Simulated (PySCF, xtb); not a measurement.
B(CCH)(H)(Me) (C3H5B), SMILES C#CBC.

Coordinates come from a PBE-D3(BJ)/def2-SVP optimisation.

Method: PySCF with IEF-PCM-M06-2X/def2-SVP.

The values are the electrostatic part of the solvation free energy, E(continuum) − E(gas) at the gas-phase geometry, in a cavity of scaled van der Waals radii (PySCF's table); cavitation and dispersion terms are not included. In vacuum the orbital gap is 8.05 eV. The dipole moment in vacuum is 0.59 D.

Computed values in water (ε = 78.36), 1-octanol (ε = 9.86), toluene (ε = 2.37):
```csv
solvent,ε,ΔG(elec) (kcal/mol),dipole (D),gap (eV)
water,78.36,-2.8,0.72,8.14
1-octanol,9.86,-2.4,0.70,8.12
toluene,2.37,-1.3,0.65,8.09
```

For comparison, GFN2-xTB/ALPB(water) (xtb, at the GFN2-xTB geometry, all terms of that model) gives -1.2 kcal/mol.
